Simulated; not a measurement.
Results of a calculation; reference values are marked as such.
Neutral curium inside a hard spherical wall (all orbitals vanish at R), configuration held at [Rn] 5f7 6d1 7s2 and not refilled when levels cross. Level of theory: scalar-relativistic Kohn-Sham, LDA (Slater exchange, Perdew-Wang correlation), spin-polarised, spherical densities, point nucleus; open shells are filled with parallel spins first (spin-orbit coupling, left out, can overturn this in heavy ions) (a radial shooting solver on a logarithmic mesh with Libxc functionals). Eigenvalues in eV for spin up, with the zero of energy where the potential of the charges vanishes at infinity; a dash marks a level that is unbound or too diffuse for the functional's potential to be trusted. A positive occupied level is held by the wall or, in an anion where self-interaction has pushed it up, behind a barrier. The pressure on the wall is -dE/dV.

R (bohr)	E (hartree)	kinetic (hartree)	e(6p)	e(5f)	e(7s)	e(6d)	e(7p, empty)	e(7d, empty)	pressure (GPa)
free	-31210.6345	37484.333	-27.079	-8.193	-4.962	-2.595	-1.274	-	0
20	-31210.6345	37484.333	-27.079	-8.193	-4.962	-2.595	-1.274	0.724	< 0.0001
15	-31210.6345	37484.333	-27.078	-8.192	-4.961	-2.594	-1.263	1.176	< 0.0001
12	-31210.6343	37484.335	-27.058	-8.171	-4.946	-2.576	-1.194	1.898	0.00358
10	-31210.6328	37484.350	-26.962	-8.074	-4.873	-2.491	-0.976	3.021	0.0411
6	-31210.5319	37484.928	-24.939	-5.981	-2.662	-0.481	3.323	13.496	6.91
5	-31210.3364	37485.834	-23.051	-3.939	0.424	1.766	8.625	23.200	30.9
4	-31209.6527	37488.844	-19.054	0.585	9.204	7.248	22.407	44.706	187
3.5	-31208.6788	37493.065	-14.865	5.333	19.844	13.330	37.770	66.219	546
3	-31206.3589	37502.756	-6.729	14.078	41.681	25.232	67.068	104.39	1860
1.5	-31104.5894	37847.650	225.30	167.38	567.79	323.19	668.91	773.51	314000

Timing: 11 timed runs behind this took 0.34 to 0.4 s of wall time each (median 0.36 s), on one thread (processor not recorded).
